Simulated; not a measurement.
`CB(N)S` + H₂O → `CB(O)S` + NH₃  (formal hydrolysis of a B–N bond)

Calculated with an electronic-structure code (gas phase, PBE0-D4/def2-TZVP geometries, no zero-point term in ΔE). CCSD(T)/CBS adds triple-zeta CCSD(T) − MP2 to the extrapolated MP2 energy (def2 sets, frozen cores). This one scheme is used for every species. Functionals use def2-TZVPP. Each species was taken in one conformer, which may not be the lowest.

`CB(N)S`:

```xyz
10

C     0.632   -0.981   -0.772
B    -0.232    0.022    0.077
N     0.324    1.176    0.635
S    -1.998   -0.394    0.296
H     0.613   -1.984   -0.335
H     1.678   -0.672   -0.852
H     0.235   -1.080   -1.786
H    -0.185    1.846    1.182
H     1.296    1.404    0.515
H    -2.362    0.663    1.041
```

H₂O:

Cartesian coordinates in Å:
```
O 0.283 0.266 -0.017
H -0.378 0.161 0.670
H 0.094 -0.427 -0.653
```

`CB(O)S`:

```xyz
9

C    -0.385    0.989   -0.329
B    -0.065   -0.498    0.037
O    -0.972   -1.465   -0.264
S     1.489   -0.999    0.864
H    -0.427    1.610    0.570
H     0.394    1.417   -0.967
H    -1.342    1.074   -0.848
H    -0.717   -2.356   -0.010
H     2.025    0.227    0.947
```

NH₃:

Z-matrix (Å, degrees):
```
N
H 1 1.013
H 1 1.013 2 107.1
H 1 1.013 2 107.1 3 -114.5
```

| level | ΔE (kJ/mol) | difference from CCSD(T)/CBS |
| --- | --- | --- |
| PBE-D4 | -13.2 | -1.6 |
| ωB97M-V | -14.7 | -3.1 |
| B2PLYP | -16.0 | -4.4 |
| BLYP | -18.7 | -7.1 |
| PBE0 | -13.5 | -1.9 |
| LC-ωPBE | -13.2 | -1.6 |
| HF/def2-SVP | -23.3 | -11.7 |
| CCSD/def2-SVP | -21.7 | -10.1 |
| HF/def2-QZVPP | -19.5 | -7.9 |
| MP2/def2-QZVPP | -10.4 | 1.2 |
| CCSD(T)/CBS | -11.6 | 0 |

**Question.** What do rigid-rotor, harmonic-oscillator terms from PBE0-D4/def2-TZVP frequencies (298.15 K, 1 bar) make of the CCSD(T)/CBS value? (An estimate is asked.)

**Answer.** The program gave: ΔZPE = +1.7 kJ/mol, ΔH = -10.5 kJ/mol, ΔS = 0 J/(mol·K), ΔG = -10.4 kJ/mol. Modes under 50 cm⁻¹ make the entropy rough.

Largest T1 diagnostic among the species: 0.012.

Leaving LDA and LC-ωPBE aside and taking each functional with its dispersion term where it has one, the values, not all of them listed here, spread over 9.6 kJ/mol, from B97M-V to revPBE-D4. LDA lies +3.7 kJ/mol from PBE without D4. At CCSD(T), def2-SVP lies −10.6 kJ/mol from the extrapolated value and def2-TZVPP −2.9 kJ/mol. In def2-TZVPP, CCSD(T) changes the Hartree–Fock value by +5.3 kJ/mol (the triples alone add +0.1 kJ/mol) and MP2 changes it by +7.5 kJ/mol.

CCSD(T)/CBS has its own doubt, a few kJ/mol and more with outer-core shells, so smaller differences from it don't rank the levels.

Wall times of runs on species here (3 to 10 atoms): LC-wPBE/def2-TZVPP single point, 0.75 s; PBE0-D4/def2-TZVPP single point (4 runs), 0.2 to 2.9 s each; CCSD(T)/def2-SVP single point (4 runs), 0.15 to 3.4 s each; CCSD(T)/def2-QZVPP single point (2 runs), 1.4 to 10 s each; CCSD(T)/def2-TZVPP single point (4 runs), 0.3 to 62 s each; PBE0-D4/def2-TZVP vibrational analysis (4 runs), 0.8 s to 1.9 min each. They ran on 2 threads of AMD EPYC 7R13 (where recorded). Some hosts were shared with other jobs. The program was a development build.
